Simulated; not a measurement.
Species: Md100+. Configuration: 1s1.

Calculated with a radial shooting solver on a logarithmic mesh with Libxc functionals: scalar-relativistic Kohn-Sham, PBE, spin-polarised, spherical densities, finite nucleus; open shells are filled with parallel spins first (spin-orbit coupling, left out, can overturn this in heavy ions); Fermi nuclear charge, rms radius 5.89 fm (estimated from 0.836 A^(1/3) + 0.57 fm).

Energy parts (eV):
| part | energy |
|---|---|
| total | -165151.63 |
| kinetic | 241312.00 |
| electron-nucleus | -406446.52 |
| Hartree | 1127.13 |
| exchange-correlation | -1144.25 |

Orbitals (lengths in bohr, moments of r in powers of bohr; <r^-3> diverges for s and p1/2):
[
 {"orbital": "1s up", "occ.": "1", "eigenvalue (eV)": "-164328.3", "<r^4>": "1.117e-07", "<r^-3>": "-"}
]

The highest occupied level is 1s up at -164328 eV. The spin density at the nucleus is 6250781 e/bohr^3 (1s 6250781). Summed over all electrons, <r^2> = 0.0001946 bohr^2, which gives a Langevin (diamagnetic) susceptibility term of -0.000154 x 10^-6 cm^3/mol. Spin moment in Bohr magnetons: 1. For comparison, the ionisation energy in NIST's Atomic Spectra Database is 164764 eV (theoretical). In exact Kohn-Sham theory the highest level is minus the ionisation energy, but local and semilocal functionals leave it too shallow, through self-interaction and a potential that decays too fast; potentials with the right tail come closer. The density falls to 0.001 e/bohr^3 at r = 0.09 bohr. The electron density at the nucleus is 6.251e+06 e/bohr^3 (large components only).

Time and hardware: the calculation behind this took 0.03 s (wall time) on one thread (processor not recorded).
